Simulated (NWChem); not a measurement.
|  | SMILES | formula | geometry optimised at |
|---|---|---|---|
| A | O[Si][SiH3] | Si2H4O, singlet | PBE0/def2-SVP |
| B | [OH][GaH][Cl] | GaH2OCl | B3LYP/6-31G* (spherical d) |
| C | [OH][Ga]([Cl])[Br] | GaHOBrCl | B3LYP/6-31G* (spherical d) |
| D | [Cl][Ga]([Cl])[OH] | GaHOCl2 | B3LYP/6-31G* (spherical d) |

Task: Rank by static isotropic polarisability, lowest first, as NWChem gives it at PBE0/def2-SVPD. Flexible species stand in one conformer each, which need not be the lowest.

Result: B (46.5 bohr³), D (58.3 bohr³), C (66.7 bohr³), A (70.6 bohr³)
